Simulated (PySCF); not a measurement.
Computed with PBE0-D3(BJ)/def2-TZVP (PySCF).

```python
import json, numpy as np
from pyscf import gto, dft
from fastk import lowrank_exchange
atoms = """
C      2.539721     0.460539    -0.031186
Si     0.923590     0.972158    -0.067152
N     -0.457481    -0.004883    -0.156151
C     -1.802146     0.513562    -0.183847
C     -0.369605    -1.444191    -0.214577
H      3.315708     1.215059     0.027848
H      2.879414    -0.566329    -0.062499
H      0.511117     2.390306    -0.021993
H     -1.793678     1.603587    -0.135267
H     -2.321941     0.219370    -1.104484
H     -2.387709     0.140840     0.666104
H     -0.891450    -1.905365     0.633091
H      0.672394    -1.764790    -0.184999
H     -0.817940    -1.829867    -1.138630
"""
def scf(charge, spin, dm0=None):
    mol = gto.M(atom=atoms, basis='def2-tzvp', ecp={}, charge=charge, spin=spin, verbose=4, max_memory=5040)
    mf = dft.KS(mol, xc='pbe0').density_fit(auxbasis="def2-universal-jkfit")
    mf.disp = 'd3bj'
    mf.grids.level = 3
    mf.conv_tol = 1e-8
    mf.max_cycle = 60
    mf.kernel(dm0)
    if not mf.converged:
        mf = mf.newton().run(mf.mo_coeff, mf.mo_occ).undo_soscf()
    return mf
mf = scf(0, 0)
lowrank_exchange(mf)  # same exchange matrices as the stock routine, built faster for response steps
e, occ = np.ravel(mf.mo_energy), np.ravel(mf.mo_occ)
ev = 27.211386245988
occupied, empty = np.sort(e[occ > 0]) * ev, np.sort(e[occ == 0]) * ev
print("highest occupied levels (eV):", np.round(occupied[-6:], 3))
print("lowest empty levels (eV):", np.round(empty[:6], 3))
res = dict(converged=bool(mf.converged), energy=mf.e_tot, dispersion=float(mf.get_dispersion()) if mf.do_disp() else 0.0, nlc=bool(mf.do_nlc()), nao=mf.mol.nao, cycles=mf.cycles,
           occupied=occupied[-8:].tolist(), empty=empty[:8].tolist(), dipole=mf.dip_moment().tolist(), s2=float(mf.spin_square()[0]),
           mulliken=mf.mulliken_pop(verbose=3)[1].tolist(), meta_lowdin=mf.mulliken_meta(verbose=3)[1].tolist())
mf.grids = dft.gen_grid.Grids(mf.mol).set(level=1).build()  # coarser grid for the response steps
for singlet, n in ((True, 6), (False, 3)):
    td = mf.TDA(); td.singlet = singlet; td.nstates = n; td.conv_tol = 1e-4; td.kernel(); td.analyze(verbose=3)
    res["singlets" if singlet else "triplets"] = dict(e=(td.e * ev).tolist(), converged=np.ravel(td.converged).tolist(), f=td.oscillator_strength().tolist() if singlet else None)
dm = mf.make_rdm1()
res["vertical"] = []
for charge, spin in [(1, 1)]:
    ion = scf(charge, spin, np.array([dm / 2, dm / 2]) if dm.ndim == 2 else dm.sum(0))
    res["vertical"].append(dict(charge=charge, spin=spin, energy=ion.e_tot, converged=bool(ion.converged), s2=float(ion.spin_square()[0]), homo=float(np.ravel(ion.mo_energy)[np.ravel(ion.mo_occ) > 0].max() * ev)))
json.dump(res, open("result.json", "w"))
```

Output (fastk is a local helper that only speeds up exchange builds; the second block of atomic charges is the meta-Löwdin one):

```
nuclear repulsion = 230.342582996904
number of shells = 93
number of NR pGTOs = 319
number of NR cGTOs = 215
basis = def2-tzvp
ecp = {}

******** <class 'pyscf.df.df_jk.DFRKS'> ********
method = DFRKS
initial guess = minao
damping factor = 0
level_shift factor = 0
DIIS = <class 'pyscf.scf.diis.CDIIS'>
diis_start_cycle = 1
diis_space = 8
diis_damp = 0
SCF conv_tol = 1e-08
SCF conv_tol_grad = None
SCF max_cycles = 60
direct_scf = False
XC library pyscf.dft.libxc version 7.1.2
    S. Lehtola, C. Steigemann, M. J. T. Oliveira, and M. A. L. Marques,  SoftwareX 7, 1–5 (2018)
XC functionals = pbe0
    C. Adamo and V. Barone,  J. Chem. Phys. 110, 6158 (1999)
    M. Ernzerhof and G. E. Scuseria,  J. Chem. Phys. 110, 5029 (1999)
radial grids:
    Treutler-Ahlrichs [JCP 102, 346 (1995); DOI:10.1063/1.469408] (M4) radial grids

becke partition: Becke, JCP 88, 2547 (1988); DOI:10.1063/1.454033
grids dens level: 3
symmetrized grids: False
small_rho_cutoff = 0
Initial guess from minao.
tot grids = 163712
******** <class 'pyscf.df.df.DF'> ********
auxbasis = def2-universal-jkfit
Calc dispersion correction with DFTD3.
Parameters: xc=pbe0, version=d3bj, atm=False
init E= -464.004704696483
  HOMO = -0.253602698878815  LUMO = -0.0583732154144627  gap/eV = 5.31246
cycle= 1 E= -463.606648948002  delta_E= 0.398  |g|= 0.541  |ddm|= 2.65
  HOMO = -0.120852136777181  LUMO = 0.038365112248011  gap/eV = 4.33252
cycle= 2 E= -463.470753676602  delta_E= 0.136  |g|= 0.826  |ddm|= 1.06
  HOMO = -0.203134376785002  LUMO = 0.00292623291227301  gap/eV = 5.60719
cycle= 3 E= -463.682202169533  delta_E= -0.211  |g|= 0.131  |ddm|= 0.745
  HOMO = -0.204410379863376  LUMO = -0.00258495176636586  gap/eV = 5.49195
cycle= 4 E= -463.686496072651  delta_E= -0.00429  |g|= 0.0638  |ddm|= 0.14
  HOMO = -0.203675012615221  LUMO = -0.00118933332164772  gap/eV = 5.50992
cycle= 5 E= -463.687351630487  delta_E= -0.000856  |g|= 0.0144  |ddm|= 0.0423
  HOMO = -0.203392243069459  LUMO = -3.50776961965948e-05  gap/eV = 5.53363
cycle= 6 E= -463.687399182616  delta_E= -4.76e-05  |g|= 0.00331  |ddm|= 0.011
  HOMO = -0.203583274529933  LUMO = -3.4605351252992e-05  gap/eV = 5.53884
cycle= 7 E= -463.687401311509  delta_E= -2.13e-06  |g|= 0.000727  |ddm|= 0.00197
  HOMO = -0.203655818408656  LUMO = -8.50912866781073e-05  gap/eV = 5.53944
cycle= 8 E= -463.687401442222  delta_E= -1.31e-07  |g|= 0.000233  |ddm|= 0.000606
  HOMO = -0.203631726838765  LUMO = -6.12202128777994e-05  gap/eV = 5.53944
cycle= 9 E= -463.687401455418  delta_E= -1.32e-08  |g|= 4.28e-05  |ddm|= 0.000214
  HOMO = -0.203635043573087  LUMO = -6.44158473761536e-05  gap/eV = 5.53944
cycle= 10 E= -463.687401455865  delta_E= -4.47e-10  |g|= 1.36e-05  |ddm|= 3.8e-05
  HOMO = -0.203636966426551  LUMO = -6.49041698821406e-05  gap/eV = 5.53948
Extra cycle  E= -463.687401455777  delta_E= 8.82e-11  |g|= 2.23e-05  |ddm|= 2.67e-05
converged SCF energy = -463.687401455777
highest occupied levels (eV): [-11.062 -10.737 -10.174  -9.61   -7.606  -5.541]
lowest empty levels (eV): [-2.000e-03  9.550e-01  1.232e+00  1.683e+00  2.050e+00  2.566e+00]
Calc dispersion correction with DFTD3.
Parameters: xc=pbe0, version=d3bj, atm=False
Dipole moment(X, Y, Z, Debye): -2.62490, -0.48048, -0.11527
 ** Mulliken atomic charges  **
charge of    0C =     -0.59453
charge of    1Si =      0.32785
charge of    2N =     -0.16951
charge of    3C =     -0.29800
charge of    4C =     -0.29832
charge of    5H =      0.14380
charge of    6H =      0.13534
charge of    7H =     -0.01297
charge of    8H =      0.13239
charge of    9H =      0.12268
charge of   10H =      0.12273
charge of   11H =      0.12274
charge of   12H =      0.14294
charge of   13H =      0.12284
 ** Mulliken atomic charges  **
charge of    0C =     -0.73297
charge of    1Si =      0.71512
charge of    2N =     -0.39970
charge of    3C =     -0.23454
charge of    4C =     -0.23558
charge of    5H =      0.14738
charge of    6H =      0.13592
charge of    7H =     -0.08488
charge of    8H =      0.12343
charge of    9H =      0.10844
charge of   10H =      0.10855
charge of   11H =      0.11017
charge of   12H =      0.12860
charge of   13H =      0.11006
tot grids = 49320

******** <class 'pyscf.tdscf.rks.TDA'> for <class 'pyscf.df.df_jk.DFRKS'> ********
nstates = 6 singlet
deg_eia_thresh = 1.000e-03
wfnsym = None
conv_tol = 0.0001
eigh lindep = 1e-12
eigh level_shift = 0
eigh max_cycle = 100

Excitation energies (eV)
[5.1880574  5.31374818 5.58821164 6.01048962 6.24021048 6.79627603]

** Singlet excitation energies and oscillator strengths **
Excited State   1:      5.18806 eV    238.98 nm  f=0.0363
Excited State   2:      5.31375 eV    233.33 nm  f=0.3265
Excited State   3:      5.58821 eV    221.87 nm  f=0.0100
Excited State   4:      6.01049 eV    206.28 nm  f=0.0141
Excited State   5:      6.24021 eV    198.69 nm  f=0.0028
Excited State   6:      6.79628 eV    182.43 nm  f=0.0912

******** <class 'pyscf.tdscf.rks.TDA'> for <class 'pyscf.df.df_jk.DFRKS'> ********
nstates = 3 triplet
deg_eia_thresh = 1.000e-03
wfnsym = None
conv_tol = 0.0001
eigh lindep = 1e-12
eigh level_shift = 0
eigh max_cycle = 100

Excitation energies (eV)
[3.12636093 4.63390428 5.25979135]

** Triplet excitation energies and oscillator strengths **
Excited State   1:      3.12636 eV    396.58 nm  f=0.0000
Excited State   2:      4.63390 eV    267.56 nm  f=0.0000
Excited State   3:      5.25979 eV    235.72 nm  f=0.0000

nuclear repulsion = 230.342582996904
number of shells = 93
number of NR pGTOs = 319
number of NR cGTOs = 215
basis = def2-tzvp
ecp = {}

******** <class 'pyscf.df.df_jk.DFUKS'> ********
method = DFUKS
initial guess = minao
damping factor = 0
level_shift factor = 0
DIIS = <class 'pyscf.scf.diis.CDIIS'>
diis_start_cycle = 1
diis_space = 8
diis_damp = 0
SCF conv_tol = 1e-08
SCF conv_tol_grad = None
SCF max_cycles = 60
direct_scf = False
number electrons alpha = 24  beta = 23
XC library pyscf.dft.libxc version 7.1.2
    S. Lehtola, C. Steigemann, M. J. T. Oliveira, and M. A. L. Marques,  SoftwareX 7, 1–5 (2018)
XC functionals = pbe0
    C. Adamo and V. Barone,  J. Chem. Phys. 110, 6158 (1999)
    M. Ernzerhof and G. E. Scuseria,  J. Chem. Phys. 110, 5029 (1999)
radial grids:
    Treutler-Ahlrichs [JCP 102, 346 (1995); DOI:10.1063/1.469408] (M4) radial grids

becke partition: Becke, JCP 88, 2547 (1988); DOI:10.1063/1.454033
grids dens level: 3
symmetrized grids: False
small_rho_cutoff = 0
tot grids = 163712
******** <class 'pyscf.df.df.DF'> ********
auxbasis = def2-universal-jkfit
Calc dispersion correction with DFTD3.
Parameters: xc=pbe0, version=d3bj, atm=False
init E= -463.687401455777
  alpha nocc = 24  HOMO = -0.203633164729048  LUMO = -6.44271150207487e-05
  beta  nocc = 23  HOMO = -0.279514343783603  LUMO = -0.203633164729055

WARN: HOMO -0.203633164729048 >= LUMO -0.203633164729055

cycle= 1 E= -463.36812593552  delta_E= 0.319  |g|= 0.245  |ddm|= 0.437
  alpha nocc = 24  HOMO = -0.491288401952758  LUMO = -0.246126767073633
  beta  nocc = 23  HOMO = -0.507124640113588  LUMO = -0.431210275589045
  HOMO = -0.491288401953  LUMO = -0.431210275589  gap/eV = 1.63481
cycle= 2 E= -463.332780024506  delta_E= 0.0353  |g|= 0.368  |ddm|= 0.524
  alpha nocc = 24  HOMO = -0.473178782591759  LUMO = -0.202895167817223
  beta  nocc = 23  HOMO = -0.480753169359176  LUMO = -0.360551849858545
  HOMO = -0.473178782592  LUMO = -0.360551849859  gap/eV = 3.06473
cycle= 3 E= -463.410460488461  delta_E= -0.0777  |g|= 0.109  |ddm|= 0.288
  alpha nocc = 24  HOMO = -0.459564348350405  LUMO = -0.194642312561569
  beta  nocc = 23  HOMO = -0.462102411124981  LUMO = -0.348708001611463
  HOMO = -0.45956434835  LUMO = -0.348708001611  gap/eV = 3.01655
cycle= 4 E= -463.415731570504  delta_E= -0.00527  |g|= 0.0449  |ddm|= 0.0854
  alpha nocc = 24  HOMO = -0.46141204020438  LUMO = -0.188850705939317
  beta  nocc = 23  HOMO = -0.461344121362195  LUMO = -0.339067614428956
  HOMO = -0.461344121362  LUMO = -0.339067614429  gap/eV = 3.32731
cycle= 5 E= -463.416971774556  delta_E= -0.00124  |g|= 0.0145  |ddm|= 0.0404
  alpha nocc = 24  HOMO = -0.462693396650117  LUMO = -0.189848287820991
  beta  nocc = 23  HOMO = -0.463042014249432  LUMO = -0.337607221967417
  HOMO = -0.46269339665  LUMO = -0.337607221967  gap/eV = 3.40377
cycle= 6 E= -463.417151750473  delta_E= -0.00018  |g|= 0.00383  |ddm|= 0.0167
  alpha nocc = 24  HOMO = -0.463694496484209  LUMO = -0.190173899801579
  beta  nocc = 23  HOMO = -0.463494769770094  LUMO = -0.336769841330891
  HOMO = -0.46349476977  LUMO = -0.336769841331  gap/eV = 3.44836
cycle= 7 E= -463.417188533885  delta_E= -3.68e-05  |g|= 0.000857  |ddm|= 0.0102
  alpha nocc = 24  HOMO = -0.463767052869265  LUMO = -0.190201056627866
  beta  nocc = 23  HOMO = -0.463479480542482  LUMO = -0.336664939168926
  HOMO = -0.463479480542  LUMO = -0.336664939169  gap/eV = 3.45080
cycle= 8 E= -463.417189800899  delta_E= -1.27e-06  |g|= 0.000452  |ddm|= 0.00197
  alpha nocc = 24  HOMO = -0.463777583243484  LUMO = -0.190218632378194
  beta  nocc = 23  HOMO = -0.463503406628384  LUMO = -0.336649526994691
  HOMO = -0.463503406628  LUMO = -0.336649526995  gap/eV = 3.45187
cycle= 9 E= -463.417189948089  delta_E= -1.47e-07  |g|= 0.000224  |ddm|= 0.000531
  alpha nocc = 24  HOMO = -0.463791325065699  LUMO = -0.190213312517196
  beta  nocc = 23  HOMO = -0.463505092519405  LUMO = -0.336637497301886
  HOMO = -0.463505092519  LUMO = -0.336637497302  gap/eV = 3.45224
cycle= 10 E= -463.417189992787  delta_E= -4.47e-08  |g|= 9.15e-05  |ddm|= 0.000266
  alpha nocc = 24  HOMO = -0.463808927884472  LUMO = -0.190216687353173
  beta  nocc = 23  HOMO = -0.463506906541831  LUMO = -0.336639691195501
  HOMO = -0.463506906542  LUMO = -0.336639691196  gap/eV = 3.45223
cycle= 11 E= -463.417190005058  delta_E= -1.23e-08  |g|= 4.82e-05  |ddm|= 0.000161
  alpha nocc = 24  HOMO = -0.4638189552713  LUMO = -0.190217095363899
  beta  nocc = 23  HOMO = -0.463504966121405  LUMO = -0.336640009131791
  HOMO = -0.463504966121  LUMO = -0.336640009132  gap/eV = 3.45217
cycle= 12 E= -463.417190008742  delta_E= -3.68e-09  |g|= 3e-05  |ddm|= 8.75e-05
  alpha nocc = 24  HOMO = -0.463825560120618  LUMO = -0.190213609681284
  beta  nocc = 23  HOMO = -0.463506539948177  LUMO = -0.336635050513912
  HOMO = -0.463506539948  LUMO = -0.336635050514  gap/eV = 3.45235
Extra cycle  E= -463.41719000906  delta_E= -3.19e-10  |g|= 4.11e-05  |ddm|= 5.55e-05
converged SCF energy = -463.41719000906  <S^2> = 0.77381625  2S+1 = 2.0236761
```

Cost: very roughly 2.2 core-minutes.
